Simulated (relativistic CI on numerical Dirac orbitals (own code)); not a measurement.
Radial Dirac CI calculation of Fl LVI.

Command:

```sh
python run_levels.py task.json out
```

Input:

```
atom Fl  Z=114  charge=55  electrons=59
nucleus A=290  rms_radius_fm=7.9346
hamiltonian dirac-coulomb  breit=on  qed=on  c_scale=1.25
orbitals kli  potential=per-configuration
slater_scale 1
correlation none
mixing on
grid step=0.0125 r_max=2.7
scf mixing=0.4 start=green max_iterations=20 tolerance=2e-08 node_fill=0.05
configurations
  [Kr] 4d10 4f13
  [Kr] 4d9 4f14
end
```

Output:

```
SCF 1: [Kr] 4d10 4f13
 iter      energy (Ha)   residual   last orbital (Ha)
    1    -43783.709102   1.03e+01   -230.50494
    2    -44270.705872   5.62e+00   -176.44370
    3    -44457.535094   4.72e-01   -123.72601
    4    -44459.926630   3.36e-01   -126.86065
    5    -44460.502368   1.60e-02   -124.15905
    6    -44460.501663   1.08e-03   -124.04426
    7    -44460.501703   1.86e-04   -124.03048
    8    -44460.501743   3.81e-06   -124.03186
    9    -44460.501745   4.01e-06   -124.03190
   10    -44460.501744   2.33e-08   -124.03186
   11    -44460.501744   9.41e-10   -124.03186
SCF 2: [Kr] 4d9 4f14
 iter      energy (Ha)   residual   last orbital (Ha)
    1    -43757.843727   1.03e+01   -230.50494
    2    -44249.149861   5.63e+00   -176.28624
    3    -44437.005163   4.81e-01   -123.52296
    4    -44439.518404   3.41e-01   -126.69519
    5    -44440.113800   1.65e-02   -123.95104
    6    -44440.112993   9.07e-04   -123.83215
    7    -44440.113082   1.68e-04   -123.82007
    8    -44440.113120   4.34e-06   -123.82133
    9    -44440.113122   4.30e-06   -123.82137
   10    -44440.113122   3.40e-08   -123.82134
   11    -44440.113122   1.52e-09   -123.82134
orbital energies (Ha): 3d5/2 -327.1723  4s -183.0883  4p1/2 -175.0813  4p3/2 -159.2328  4d3/2 -145.9245  4d5/2 -142.6294  4f5/2 -125.0975  4f7/2 -124.0319
configuration averages (Ha): Dirac-Coulomb, Breit, QED
  4d10 4f13                   -44460.501744   47.518513   38.891096
  4d9 4f14                    -44440.113122   47.454238   38.884073
levels: no., configuration, term, J, E (cm-1), weight
   1 4d10 4f13              2F*  7/2              0.0  1.00
   2 4d10 4f13              2F*  5/2         223362.5  1.00
   3 4d9 4f14               2D   5/2        4268504.3  1.00
   4 4d9 4f14               2D   3/2        4984382.0  1.00
lowest total energy -44374.528299 Ha
end: converged
```

Against the reference input this run has: iteration limit 20, speed of light × 1.25, nuclear radius 7.9346 fm. The reference run ends at -47621.772538 Ha with Breit and QED terms. With a changed speed of light or nuclear radius the levels are not those of the real ion, and the QED model is not rescaled.
